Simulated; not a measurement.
Values are calculated unless marked as measured or tabulated.
Species: the gold ion Au72+. Configuration: 1s1 2s2 2p3 3d1 (not the ground configuration).

Level of theory: scalar-relativistic Kohn-Sham, PBE, spin-unpolarised, spherical densities, finite nucleus; Fermi nuclear charge, rms radius 5.4371 fm (a radial shooting solver on a logarithmic mesh with Libxc functionals).

Energy parts (eV):
total: -209972.12
kinetic: 242562.87
electron-nucleus: -460062.96
Hartree: 9667.69
exchange-correlation: -2139.72

Orbitals (lengths in bohr, moments of r in powers of bohr; <r^-3> diverges for s and p1/2):
orbital  occ.  eigenvalue (eV)       <r^4>  <r^-3>
1s          1        -89850.99   4.108e-07       -
2s          2        -21648.07  0.00005257       -
2p          3        -19861.28  0.00004029   28380
3d          1        -8178.025   0.0007936    1134

The highest occupied level is 3d at -8178.0 eV. The electron density at the nucleus is 1.283e+06 e/bohr^3 (large components only).

The calculation behind this took 0.07 s on one thread of Arm Neoverse N1. The host was shared with other jobs, which can slow a run.
